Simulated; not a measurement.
Reactions of BFH$_{5}$NOSi, SMILES `N[SiH2]OBF`.

Gas-phase electronic energies from the program, PBE0-D4/def2-TZVP geometries. CBS: MP2 limit from def2 TZ/QZ plus the TZ coupled-cluster correction, frozen cores. This one scheme is used for every species. DFT in def2-TZVPP. Each species was taken in one conformer, which may not be the lowest.

```tsv
reaction	PBE0-D4 (kJ/mol)
`N[SiH2]OBF` + `FCCCl` → `N[SiH2]CCl` + `FBOCF`	132
`N[SiH2]OBF` + `C[SiH2][SiH2]S` → `FB[SiH2]S` + `C[SiH2]O[SiH2]N`	80
`N[SiH2]OBF` + `FCC[SiH3]` → `N[SiH2]CF` + `FBOC[SiH3]`	193
`N[SiH2]OBF` + `O=COC[SiH3]` → `FBOC[SiH3]` + `N[SiH2]OC=O`	17
`N[SiH2]OBF` + `N[SiH](S)Cl` → `N[SiH2]S[SiH](N)Cl` + `OBF`	16
`N[SiH2]OBF` + `CCO` → `CCO[SiH2]N` + `OBF`	-5
`N[SiH2]OBF` + `N[SiH](F)S` → `N[SiH2]S[SiH](N)F` + `OBF`	19
`N[SiH2]OBF` + `C[SiH2]BS` → `BO[SiH2]N` + `FC[SiH2]BS`	271
`N[SiH2]OBF` + `N=C(F)S` → `N=C(F)S[SiH2]N` + `OBF`	30
`N[SiH2]OBF` + CH₃NH₂ → `CN[SiH2]N` + `OBF`	39
```

Problem. Give the CCSD(T)/CBS values in the same order. (An estimate is asked.)

Solution. Computed: 144, 69, 204, 18, 30, -4, 32, 275, 39, 45 kJ/mol.

Largest T1 diagnostic: 0.015, for `O=COC[SiH3]`.

Wall-clock times of runs on species here: PBE0-D4/def2-TZVP vibrational analysis (16 runs), 25 s to 6.3 min each. They ran on 2 to 4 threads of various AMD EPYC, Arm Neoverse and Intel Xeon processors (where recorded). Some shared hosts; development build.
